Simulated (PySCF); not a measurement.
Saddle point of CH$_{4}$BFS, closed shell (CH₄BFS ([CH3][B]([F])[SH]) → CH₃BS ([CH3][B][S]) + HF; bonds formed: F2–H4; bonds broken: B1–F2, S3–H4), PBE0-D4/def2-TZVP structure:

B1  (0.306, -0.278, -0.338)
F2  (-1.051, -0.124, -1.361)
S3  (1.327, -1.161, -1.352)
H4  (-0.347, -0.673, -1.922)
C5  (0.004, 0.425, 0.993)
H6  (-0.223, 1.482, 0.831)
H7  (-0.869, -0.022, 1.477)
H8  (0.854, 0.351, 1.672)
(Å)

Energies are electronic, without zero-point energy. Barriers and step energies count from the start structure reached by relaxing down the imaginary mode; all methods use the PBE0-D4 structures, on which another method's saddle can fall below an end. Computed with PySCF 2.14 with density fitting (its default auxiliary sets; JK sets also for MP2 and CCSD(T)) (basis: def2-TZVPP, with def2-QZVPP for the basis limit); correlated methods freeze the cores. B3LYP uses VWN-RPA correlation. Extrapolation: Hartree–Fock as exp(−7.88 √X), correlation as X^−2.97.

| method | barrier (kcal/mol) | step energy (kcal/mol) |
| --- | --- | --- |
| SPW92 | 44.24 | 41.18 |
| PBE-D4 | 46.47 | 35.88 |
| r2SCAN-D4 | 50.00 | 38.21 |
| PBE0-D4 | ? | 38.24 |
| B3LYP-D4 | ? | 36.48 |
| BHLYP-D4 | 57.82 | 39.64 |
| wB97M-V | ? | 37.93 |
| HF | 66.21 | 40.35 |
| MP2 | 50.53 | 34.44 |
| CCSD | 55.77 | 37.34 |
| CCSD(T) | 52.82 | 35.90 |

Fill in the withheld barriers. (Judge from chemistry; the value comes from the calculation.)

By the calculation: B3LYP-D4 52.42; PBE0-D4 51.11; wB97M-V 51.71 kcal/mol. Each is the energy of the saddle less that of the start structure, by the same method.

For comparison, the barrier by CCSD(T) at an estimated basis limit (MP2 extrapolated from triple and quadruple zeta, plus CCSD(T) − MP2 in triple zeta) is 52.00 kcal/mol.

The T1 diagnostic stays at or below 0.016.

Labels in which every atom is bracketed show which atoms are joined, not bond orders.

For scale, one of the runs: CCSD(T)/def2-TZVPP, 191 basis functions, launched by `OMP_NUM_THREADS=4 python run.py`. Time: 3.5 min of wall clock on 4 CPU threads of a Oxide Virtual Turin-like; the host was shared. Peak host memory: 2.2 GiB.
